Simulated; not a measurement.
Results of a calculation; reference values are marked as such.
Ionisation ladder of astatine, from At XLV to At LXVI. Each ion is in the ground configuration listed by NIST, and IE = E(next ion) - E(this ion). Level of theory: scalar-relativistic Kohn-Sham, r2SCAN, spin-polarised, spherical densities, finite nucleus; open shells are filled with parallel spins first (spin-orbit coupling, left out, can overturn this in heavy ions); meta-GGA in the generalised Kohn-Sham scheme; Fermi nuclear charge, rms radius 5.5391 fm (a radial shooting solver on a logarithmic mesh with Libxc functionals).

[
 {"species": "At XLV", "configuration": "[Kr] 4d5", "E (hartree)": "-21587.6547", "IE, Delta-SCF (eV)": "2297.0", "-e(HOMO) (eV)": "2266.4", "HOMO": "4d up", "<r> HOMO (bohr)": "0.348", "IE, NIST (eV)": "2266", "kind": "theory", "error (eV)": "+31.0"},
 {"species": "At XLVI", "configuration": "[Kr] 4d4", "E (hartree)": "-21503.2416", "IE, Delta-SCF (eV)": "2361.3", "-e(HOMO) (eV)": "2330.5", "HOMO": "4d up", "<r> HOMO (bohr)": "0.345", "IE, NIST (eV)": "2373", "kind": "theory", "error (eV)": "-11.7"},
 {"species": "At XLVII", "configuration": "[Kr] 4d3", "E (hartree)": "-21416.4655", "IE, Delta-SCF (eV)": "2425.8", "-e(HOMO) (eV)": "2395.0", "HOMO": "4d up", "<r> HOMO (bohr)": "0.343", "IE, NIST (eV)": "2439", "kind": "theory", "error (eV)": "-13.2"},
 {"species": "At XLVIII", "configuration": "[Kr] 4d2", "E (hartree)": "-21327.3174", "IE, Delta-SCF (eV)": "2490.6", "-e(HOMO) (eV)": "2459.6", "HOMO": "4d up", "<r> HOMO (bohr)": "0.341", "IE, NIST (eV)": "2510", "kind": "theory", "error (eV)": "-19.4"},
 {"species": "At XLIX", "configuration": "[Kr] 4d1", "E (hartree)": "-21235.7908", "IE, Delta-SCF (eV)": "2555.4", "-e(HOMO) (eV)": "2524.4", "HOMO": "4d up", "<r> HOMO (bohr)": "0.339", "IE, NIST (eV)": "2576", "kind": "theory", "error (eV)": "-20.6"},
 {"species": "At L", "configuration": "[Kr]", "E (hartree)": "-21141.8802", "IE, Delta-SCF (eV)": "2901.5", "-e(HOMO) (eV)": "2871.4", "HOMO": "4p", "<r> HOMO (bohr)": "0.341", "IE, NIST (eV)": "2841", "kind": "theory", "error (eV)": "+60.5"},
 {"species": "At LI", "configuration": "[Ar] 3d10 4s2 4p5", "E (hartree)": "-21035.2530", "IE, Delta-SCF (eV)": "2964.8", "-e(HOMO) (eV)": "2935.3", "HOMO": "4p down", "<r> HOMO (bohr)": "0.339", "IE, NIST (eV)": "2905", "kind": "theory", "error (eV)": "+59.8"},
 {"species": "At LII", "configuration": "[Ar] 3d10 4s2 4p4", "E (hartree)": "-20926.2977", "IE, Delta-SCF (eV)": "3026.3", "-e(HOMO) (eV)": "2997.9", "HOMO": "4p down", "<r> HOMO (bohr)": "0.337", "IE, NIST (eV)": "2977", "kind": "theory", "error (eV)": "+49.3"},
 {"species": "At LIII", "configuration": "[Ar] 3d10 4s2 4p3", "E (hartree)": "-20815.0831", "IE, Delta-SCF (eV)": "3114.1", "-e(HOMO) (eV)": "3083.3", "HOMO": "4p up", "<r> HOMO (bohr)": "0.336", "IE, NIST (eV)": "3042", "kind": "theory", "error (eV)": "+72.1"},
 {"species": "At LIV", "configuration": "[Ar] 3d10 4s2 4p2", "E (hartree)": "-20700.6413", "IE, Delta-SCF (eV)": "3178.8", "-e(HOMO) (eV)": "3148.6", "HOMO": "4p up", "<r> HOMO (bohr)": "0.334", "IE, NIST (eV)": "3312", "kind": "theory", "error (eV)": "-133.2"},
 {"species": "At LV", "configuration": "[Ar] 3d10 4s2 4p1", "E (hartree)": "-20583.8215", "IE, Delta-SCF (eV)": "3241.6", "-e(HOMO) (eV)": "3212.5", "HOMO": "4p up", "<r> HOMO (bohr)": "0.333", "IE, NIST (eV)": "3388", "kind": "theory", "error (eV)": "-146.4"},
 {"species": "At LVI", "configuration": "[Ar] 3d10 4s2", "E (hartree)": "-20464.6944", "IE, Delta-SCF (eV)": "3584.5", "-e(HOMO) (eV)": "3558.4", "HOMO": "4s", "<r> HOMO (bohr)": "0.321", "IE, NIST (eV)": "3573", "kind": "theory", "error (eV)": "+11.5"},
 {"species": "At LVII", "configuration": "[Ar] 3d10 4s1", "E (hartree)": "-20332.9657", "IE, Delta-SCF (eV)": "3659.7", "-e(HOMO) (eV)": "3633.5", "HOMO": "4s up", "<r> HOMO (bohr)": "0.320", "IE, NIST (eV)": "3649", "kind": "semi-emp.", "error (eV)": "+10.7"},
 {"species": "At LVIII", "configuration": "[Ar] 3d10", "E (hartree)": "-20198.4725", "IE, Delta-SCF (eV)": "6038.4", "-e(HOMO) (eV)": "5967.2", "HOMO": "3d", "<r> HOMO (bohr)": "0.148", "IE, NIST (eV)": "5976", "kind": "theory", "error (eV)": "+62.4"},
 {"species": "At LIX", "configuration": "[Ar] 3d9", "E (hartree)": "-19976.5669", "IE, Delta-SCF (eV)": "6188.5", "-e(HOMO) (eV)": "6117.0", "HOMO": "3d down", "<r> HOMO (bohr)": "0.147", "IE, NIST (eV)": "6122", "kind": "theory", "error (eV)": "+66.5"},
 {"species": "At LX", "configuration": "[Ar] 3d8", "E (hartree)": "-19749.1450", "IE, Delta-SCF (eV)": "6339.2", "-e(HOMO) (eV)": "6267.5", "HOMO": "3d down", "<r> HOMO (bohr)": "0.146", "IE, NIST (eV)": "6279", "kind": "theory", "error (eV)": "+60.2"},
 {"species": "At LXI", "configuration": "[Ar] 3d7", "E (hartree)": "-19516.1832", "IE, Delta-SCF (eV)": "6490.4", "-e(HOMO) (eV)": "6418.5", "HOMO": "3d down", "<r> HOMO (bohr)": "0.145", "IE, NIST (eV)": "6445", "kind": "theory", "error (eV)": "+45.4"},
 {"species": "At LXII", "configuration": "[Ar] 3d6", "E (hartree)": "-19277.6641", "IE, Delta-SCF (eV)": "6641.8", "-e(HOMO) (eV)": "6569.9", "HOMO": "3d down", "<r> HOMO (bohr)": "0.144", "IE, NIST (eV)": "6604", "kind": "theory", "error (eV)": "+37.8"},
 {"species": "At LXIII", "configuration": "[Ar] 3d5", "E (hartree)": "-19033.5809", "IE, Delta-SCF (eV)": "6853.4", "-e(HOMO) (eV)": "6778.3", "HOMO": "3d up", "<r> HOMO (bohr)": "0.143", "IE, NIST (eV)": "6759", "kind": "theory", "error (eV)": "+94.4"},
 {"species": "At LXIV", "configuration": "[Ar] 3d4", "E (hartree)": "-18781.7222", "IE, Delta-SCF (eV)": "7011.5", "-e(HOMO) (eV)": "6936.0", "HOMO": "3d up", "<r> HOMO (bohr)": "0.142", "IE, NIST (eV)": "7068", "kind": "theory", "error (eV)": "-56.5"},
 {"species": "At LXV", "configuration": "[Ar] 3d3", "E (hartree)": "-18524.0542", "IE, Delta-SCF (eV)": "7170.2", "-e(HOMO) (eV)": "7094.5", "HOMO": "3d up", "<r> HOMO (bohr)": "0.141", "IE, NIST (eV)": "7230", "kind": "theory", "error (eV)": "-59.8"},
 {"species": "At LXVI", "configuration": "[Ar] 3d2", "E (hartree)": "-18260.5548", "IE, Delta-SCF (eV)": "7329.3", "-e(HOMO) (eV)": "7253.4", "HOMO": "3d up", "<r> HOMO (bohr)": "0.140", "IE, NIST (eV)": "7410", "kind": "theory", "error (eV)": "-80.7"}
]

Reference values: NIST Atomic Spectra Database (exp. = measured, semi-emp. = semi-empirical, theory = theoretical value adopted there). The ionisation energy per charge of the ion left behind rises most, in proportion, at At LVIII ([Ar] 3d10), from 64.206 to 104.11 eV. Open shells are spherical and high-spin; term and fine-structure splittings are not resolved. Spin-orbit splitting is averaged out at the scalar-relativistic level.

Run times: 23 timed runs behind this took 0.1 to 0.15 s of wall time each (median 0.13 s), on one thread (processor not recorded).
